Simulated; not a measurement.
Reactions of `F[CH](F)[GaH2]`.

Computed with an electronic-structure code on PBE0-D4/def2-TZVP structures; ΔE is electronic, products minus reactants. CBS: MP2 limit from def2 TZ/QZ plus the TZ coupled-cluster correction, frozen cores. This one scheme is used for every species, atoms too. No spin–orbit coupling; open shells (•) take unrestricted orbitals. Spin–orbit coupling would lower the free atoms: a little for C, F; clearly for Ga. For Ga outer-core shells are correlated without core-valence functions, so the limit isn't a true one: a few kJ/mol of doubt a bond, and 10 to 20 or more in all where bonds break to atoms. Scalar relativity is left out up to krypton. Each species was taken in one conformer, which may not be the lowest. Close contacts that the SMILES don't draw, and that count in the energies: Al···F 1.96 Å in `F[CH](F)[AlH2]`.

(1) Order these by ΔE at CCSD(T)/CBS, lowest first. (Best estimate.)
A. `F[CH](F)[GaH2]` + `[SiH3]Cl` → `F[CH]([GaH2])[SiH2]Cl` + H–F
B. `F[CH](F)[GaH2]` + `[AlH2][O][AlH2]` → `[AlH2][O][GaH2]` + `F[CH](F)[AlH2]`
C. `F[CH](F)[GaH2]` → `[CH]F` + `[F][GaH2]`
D. `F[CH](F)[GaH2]` → C• + 2 F• + Ga• + 3 H•
E. `F[CH](F)[GaH2]` → `[CH3][Ga]([F])[F]`
F. `F[CH](F)[GaH2]` + H₂ → `[GaH3]` + difluoromethane
G. `F[CH](F)[GaH2]` + `OC(F)F` → `FC(F)OC(F)F` + `[GaH3]`
H. `F[CH](F)[GaH2]` + H₂O → `[OH][GaH2]` + difluoromethane

Largest T1 diagnostic: 0.018, for `[CH]F`.

## Answers

(1) E (-3.99 eV), H (-1.14 eV), A (-0.70 eV), F (-0.59 eV), G (+0.15 eV), B (+0.73 eV), C (+2.15 eV), D (+22.27 eV).

Wall times of runs on species here (2 to 10 atoms): PBE0-D4/def2-TZVP relaxation (17 runs), 0.15 to 83 s each; PBE0-D4/def2-TZVP vibrational analysis (16 runs), 0.15 s to 2.3 min each. They ran on 2 to 4 threads of various AMD EPYC and Arm Neoverse processors (where recorded). Some hosts were shared, and the program was a development build.
